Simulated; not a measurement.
`CC(F)(F)[SeH]` → `F[C]F` + `C[SeH]` at 400 K and 1 bar (formal loss of a carbene).

Isolated molecules relaxed with PBE0-D4/def2-TZVP; ΔE leaves out vibrations. CCSD(T)/CBS is the MP2 limit (def2-TZVPP, def2-QZVPP) plus CCSD(T) − MP2 in def2-TZVPP, frozen cores. This one scheme is used for every species. For Se outer-core shells are correlated without core-valence functions, which leaves a few kJ/mol of doubt a bond. Scalar relativity is left out up to krypton. Each species was taken in one conformer, which may not be the lowest.

| species | CCSD(T)/CBS energy (Eh) | H − E (kJ/mol) | S (J/(mol·K)) |
| --- | --- | --- | --- |
| `CC(F)(F)[SeH]` | -2678.79339 | 180.3 | 363.2 |
| `F[C]F` | -237.54028 | 33.0 | 252.5 |
| `C[SeH]` | -2441.15625 | 135.4 | 284.5 |

H − E and S are ideal-gas, rigid-rotor, harmonic terms from PBE0-D4/def2-TZVP, for one conformer and one mirror image of each species. 1 Eh = 2625.50 kJ/mol, R = 8.31446 J/(mol·K).

Question: By hand: ΔE, ΔH, ΔS and ΔG.

Answer: ΔE = (-237.54028) + (-2441.15625) − (-2678.79339) = 0.09686 Eh = 254.3 kJ/mol. Δ(H − E) = 33.0 + 135.4 − 180.3 = -11.9, so ΔH = 242.4 kJ/mol. ΔS = 252.5 + 284.5 − 363.2 = 173.8 J/(mol·K). ΔG = 242.4 − 400 × (173.8)/1000 = 172.9 kJ/mol.

Question: By hand: the equilibrium constant, and the temperature at which ΔG would vanish if ΔH and ΔS stayed fixed.

Answer: log₁₀ K = −ΔG/(RT ln 10) = -22.6. ΔG = 0 at ΔH/ΔS = 1395 K.

The number of gas molecules changes by +1, which sets the sign of ΔS. A doubt of 5 kJ/mol in ΔE shifts log₁₀ K by 0.7 here. Other conformers and mirror images would add mixing entropy, several J/(mol·K) or more a flexible species. These are equilibria of isolated gas molecules and say nothing of rates. Largest T1 diagnostic: 0.017 (customary marks: 0.02 for closed shells, 0.045 for open ones).

Wall-clock times of runs on species here (3 to 9 atoms): PBE0-D4/def2-TZVPP single point (3 runs), 0.77 to 2 s each; MP2/def2-QZVPP single point (2 runs), 9.5 to 15 s each; CCSD(T)/def2-TZVPP single point (3 runs), 2.6 to 83 s each; PBE0-D4/def2-TZVP vibrational analysis (3 runs), 4.8 to 83 s each. They ran on 2 to 4 threads of AMD EPYC 7R13 or Intel Xeon Platinum 8581C (where recorded). Some hosts were shared with other jobs. The program was a development build.
